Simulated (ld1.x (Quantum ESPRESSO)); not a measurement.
# How hard is this Np RRKJ potential?

Np, norm-conserving RRKJ (Kleinman–Bylander form), made with ld1.x (Quantum ESPRESSO) 7.5 (LDA (PZ), scalar-relativistic). Core [Xe] 4f14 5d10, reference 5f4 6s2 6p6 6d1 7s2 7p0. Waves: 6s (bound): rc 2.40 bohr; 6p (bound): rc 2.20 bohr; 5f (bound): rc 1.00 bohr; 6d (bound): rc 3.20 bohr. Local part: the d channel. Core correction: none. rho0 = 0.02.

Occupied shells without a wave of their own: 7s. They enter only through the test configuration that unscreens the potential.

The pseudo-atom Hamiltonian at the reference potential is diagonalised in spherical Bessel functions j_l(qr) that vanish at 20 bohr, with q² up to the cutoff. All-electron valence levels (Ry): 6s -3.6882, 7s -0.3292, 6p -1.7732, 7p -0.0891, 5f -0.3241, 6d -0.1779.

Q: How do the lowest levels (Ry) of each channel move with the cutoff, and are there ghosts?

A:

```
cutoff (Ry)     s #1     s #2     p #1     p #2     f #1     d #1    d #2  Σ f·Δε (mRy)
          8  -3.4756  -0.4173  -1.7022  -0.0884   0.0971  -0.1722  0.0524        2553.0
         15  -3.6284  -0.4223  -1.7296  -0.0901   0.0971  -0.1778  0.0520        2067.0
         21  -3.6835  -0.4224  -1.7611  -0.0913   0.0970  -0.1778  0.0520        1767.8
         35  -3.6882  -0.4224  -1.7730  -0.0918   0.0969  -0.1779  0.0520        1686.1
         45  -3.6882  -0.4224  -1.7732  -0.0918   0.0967  -0.1779  0.0520        1684.0
         60  -3.6882  -0.4224  -1.7732  -0.0918   0.0573  -0.1779  0.0520        1526.4
         90  -3.6882  -0.4224  -1.7732  -0.0918  -0.2628  -0.1779  0.0520         245.7
        110  -3.6882  -0.4224  -1.7732  -0.0918  -0.3136  -0.1779  0.0520          42.5
        160  -3.6882  -0.4224  -1.7732  -0.0918  -0.3234  -0.1779  0.0520           3.5
        200  -3.6882  -0.4224  -1.7732  -0.0918  -0.3238  -0.1779  0.0520           1.7
        300  -3.6882  -0.4224  -1.7732  -0.0918  -0.3242  -0.1779  0.0520           0.2
        400  -3.6882  -0.4224  -1.7732  -0.0918  -0.3242  -0.1779  0.0520           0.0
```

Result: no extra level below or beside the all-electron valence levels (s, p, f, d tested); 10 mRy is reached at 140 Ry and 1 mRy at 230 Ry.

The potential misses its own reference levels by up to 1.3 eV, so it is not fit for use. No test is counted, since the test run did not reproduce the reference configuration.

Run time: the calculation behind this took 7.9 s (wall time) on one thread (processor not recorded).
